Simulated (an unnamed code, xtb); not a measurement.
**Two isomers of CH7OSbSi**

Structure a: `C[SiH2][O][SbH2]`, a singlet. Structure b: `C[Si@H](O)[SbH2]`, a singlet. Both are isolated molecules in the gas phase, relaxed with r2SCAN-D4/def2-SVP; the shapes shown needn't be the lowest conformers.

a (Å):

```yaml
atoms:
  - { symbol: C, position_ang: [-2.7476, 0.9888, 2.2853] }
  - { symbol: O, position_ang: [-3.5604, 0.4258, -0.4083] }
  - { symbol: Sb, position_ang: [-3.7226, -0.1970, -2.3015] }
  - { symbol: Si, position_ang: [-2.3274, 0.1411, 0.6766] }
  - { symbol: H, position_ang: [-2.8588, 2.0748, 2.1390] }
  - { symbol: H, position_ang: [-1.9542, 0.8229, 3.0323] }
  - { symbol: H, position_ang: [-3.6927, 0.6014, 2.6975] }
  - { symbol: H, position_ang: [-2.1592, -1.3341, 0.8956] }
  - { symbol: H, position_ang: [-1.0293, 0.6663, 0.1365] }
  - { symbol: H, position_ang: [-2.0954, 0.1857, -2.7551] }
  - { symbol: H, position_ang: [-3.2176, -1.8256, -1.9975] }
```

b (Å):

```xyz
11

C    -2.0613   -1.7440    0.2855
O    -0.9613    0.7708   -0.7951
Sb   -0.6134    0.7190    2.5912
Si   -1.8993    0.1200    0.4341
H    -1.0745   -2.2336    0.3030
H    -2.5625   -2.0250   -0.6563
H    -2.6613   -2.1507    1.1164
H    -3.2740    0.7231    0.4029
H    -1.3887    0.8653   -1.6547
H    -1.3107    2.2878    2.6045
H    -1.9192    0.1075    3.5295
```

Quicker runs give these differences E(b) − E(a): GFN2-xTB +0.755 eV; HF/STO-3G −0.276 eV (at GFN2-xTB geometries); r2SCAN-D4/def2-SVP//GFN2-xTB −0.286 eV.

Question: Estimate E(b) − E(a) at the level CCSD(T)/def2-SVP + ΔMP2/def2-TZVPP.

Answer: Calculated at CCSD(T)/def2-SVP + ΔMP2/def2-TZVPP: E(b) − E(a) = −0.215 eV, so structure b lies lower.

How the difference moves with the method:

```tsv
level	geometry	E(b) − E(a) (eV)	departure from the last row (eV)	job, with rough time for the two
GFN2-xTB	GFN2-xTB	+0.755	+0.970	optimisation
HF/STO-3G	GFN2-xTB	−0.276	−0.061	single point, 0.84 s
r2SCAN-D4/def2-SVP//GFN2-xTB	GFN2-xTB	−0.286	−0.071	single point, 4.2 s
r2SCAN-D4/def2-SVP	r2SCAN-D4/def2-SVP	−0.296	−0.081	optimisation, 84 s
HF/def2-SVP	r2SCAN-D4/def2-SVP	−0.144	+0.071	part of the CCSD(T) run
MP2/def2-SVP	r2SCAN-D4/def2-SVP	−0.165	+0.050	part of the CCSD(T) run
CCSD(T)/def2-SVP	r2SCAN-D4/def2-SVP	−0.158	+0.057	single point
CCSD(T)/def2-SVP + ΔMP2/def2-TZVPP	r2SCAN-D4/def2-SVP	−0.215		single point, 40 s
```

As drawn, b has 1 Sb–Si, 1 O–H in place of 1 O–Sb, 1 Si–H.

GFN2-xTB puts the two in the other order. The largest departure from CCSD(T)/def2-SVP + ΔMP2/def2-TZVPP is that of GFN2-xTB, 0.970 eV. The last row adds to CCSD(T) the change of the MP2 difference between the two basis sets, here −0.057 eV.

With harmonic frequencies from r2SCAN-D4/def2-SVP (ideal gas, rigid rotor, one conformer each, 298.15 K, 1 atm): the zero-point term adds +0.041 eV; ΔH is −0.158 and ΔG −0.174 eV.

The correlated steps freeze 11 core orbitals; the filled d shell of Sb is correlated, in a basis made for valence electrons. Atoms past krypton carry core potentials in the def2 sets, other sets are all-electron and non-relativistic, and no spin–orbit term is included. Mirror images aren't counted in ΔG. Run with the unnamed code, xtb 6.7.1; the last row on 2 threads of Arm Neoverse V1 on a shared host.
